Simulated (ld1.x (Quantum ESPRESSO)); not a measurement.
# Logarithmic derivatives: fermium, TM

Fm, norm-conserving Troullier–Martins (Kleinman–Bylander form), made with ld1.x (Quantum ESPRESSO) 7.5 (PBE, scalar-relativistic). Core [Xe] 4f14 5d10, reference 5f12 6s2 6p6 6d0 7s2 7p0. Waves: 6p (bound): rc 2.35 bohr; 6d (bound, empty): rc 3.05 bohr; 5f (bound): rc 1.40 bohr; 6s (bound): rc 1.75 bohr. Local part: the s channel. Core correction: Bessel-smoothed model core inside 0.85 bohr.

Occupied shells without a wave of their own: 7s. They enter only through the test configuration that unscreens the potential, and ld1.x also counts them in the model core charge.

The phase is arctan(r·u′/u) with u = r·R(r), unwrapped; energies in Ry, scanned from -6 to 5 Ry. A pole is an energy at which the radial function vanishes at the test radius. The pseudo phase is shifted by a multiple of π to meet the all-electron one at the reference energy, and phase errors are pseudo minus all-electron; the curves can meet again beyond the range given. Levels narrower than the energy grid can be missing from the lists of poles.

Task: For each channel, where are the poles, and over which energies does the pseudopotential scatter like the atom?

Result:

| channel | radius (bohr) | reference energy (Ry) | poles, all-electron | poles, pseudo | unbroken range about the reference energy with phases within 0.05 rad | phase error 1 Ry above the reference energy (rad) |
| --- | --- | --- | --- | --- | --- | --- |
| s | 3.28 | -4.41 | -4.40, 1.23 | -4.40, 0.86 | below -0.8 | -0.000 |
| p | 3.28 | -1.83 | -1.76, 2.80 | -1.76, 2.50 | below 0.2 | -0.002 |
| d | 3.28 | -0.04 | 0.66 | 0.65, 4.83 | below 2.1 | -0.002 |
| f | 3.28 | -0.37 | -0.34, 3.18 | -0.34, 3.14 | the whole range | -0.003 |

The potential misses its own reference levels by up to 0.5 eV. ld1.x takes every shell without a wave as core, so the model core holds the 7s electrons as well and exchange and correlation see them twice. This cancels in the reference configuration, but the file is broken for other ones, and its errors say nothing about a proper core correction.

Phases in the s channel:

```tsv
E (Ry)	all-electron	pseudo
-6.00	1.438	1.438
-5.48	1.430	1.430
-4.96	1.420	1.420
-4.44	1.318	1.318
-3.92	-1.736	-1.736
-3.40	-1.754	-1.754
-2.88	-1.775	-1.776
-2.36	-1.805	-1.806
-1.84	-1.853	-1.855
-1.32	-1.941	-1.950
-0.80	-2.173	-2.226
-0.28	-3.288	-3.667
0.24	-4.385	-4.503
0.76	-4.620	-4.690
1.28	-4.720	-4.789
1.80	-4.788	-4.885
2.32	-4.855	-5.051
2.84	-4.949	-5.741
3.36	-5.152	-7.336
3.88	-5.995	-7.652
4.40	-7.307	-7.758
4.92	-7.606	-7.815
```

Time and hardware: the run behind this took 2.1 s of wall time on one thread (processor not recorded).
